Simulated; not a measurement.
Results of a calculation; reference values are marked as such.
Neutral caesium, 55 electrons, occupied as [Xe] 6s1.

Level of theory: Dirac Kohn-Sham, BLYP, spin-unpolarised, spherical densities, finite nucleus; Fermi nuclear charge, rms radius 4.8041 fm (a radial shooting solver on a logarithmic mesh with Libxc functionals).

Energy parts (hartree):
| part | energy |
|---|---|
| total | -7790.6798 |
| kinetic | 8296.1899 |
| electron-nucleus | -18943.3961 |
| Hartree | 3049.8997 |
| exchange-correlation | -193.3732 |

Orbitals (lengths in bohr, moments of r in powers of bohr; <r^-3> diverges for s and p1/2):
orbital  occ.  eigenvalue (hartree)  <r^-3>
1s1/2       2             -1314.644       -
2s1/2       2             -206.1357       -
2p1/2       2             -193.9487       -
2p3/2       4             -180.9974    5926
3s1/2       2             -42.83831       -
3p1/2       2             -37.74471       -
3p3/2       4             -35.26346    1162
3d3/2       4             -26.30537   188.0
3d5/2       6             -25.77849   172.7
4s1/2       2              -8.07093       -
4p1/2       2              -6.24322       -
4p3/2       4              -5.73599   238.1
4d3/2       4              -2.76419   30.63
4d5/2       6              -2.68010   27.88
5s1/2       2              -0.97259       -
5p1/2       2              -0.52867       -
5p3/2       4              -0.46838   27.90
6s1/2       1              -0.07406       -

The highest occupied level is 6s1/2 at -2.015 eV. For comparison, the ionisation energy in NIST's Atomic Spectra Database is 3.894 eV (measured). In exact Kohn-Sham theory the highest level is minus the ionisation energy, but local and semilocal functionals leave it too shallow, through self-interaction and a potential that decays too fast; potentials with the right tail come closer. The electron density at the nucleus is 2.963e+05 e/bohr^3. Summed over all electrons, <r^2> = 87.85 bohr^2, which gives a Langevin (diamagnetic) susceptibility term of -69.6 x 10^-6 cm^3/mol. The density falls to 0.001 e/bohr^3 at r = 4.76 bohr.

Beside tabulated values, note that spin-unpolarised runs miss the spin-polarisation part of the exchange energy of open shells.

Cost: the run behind this needed 0.13 s of wall time on one thread (processor not recorded).
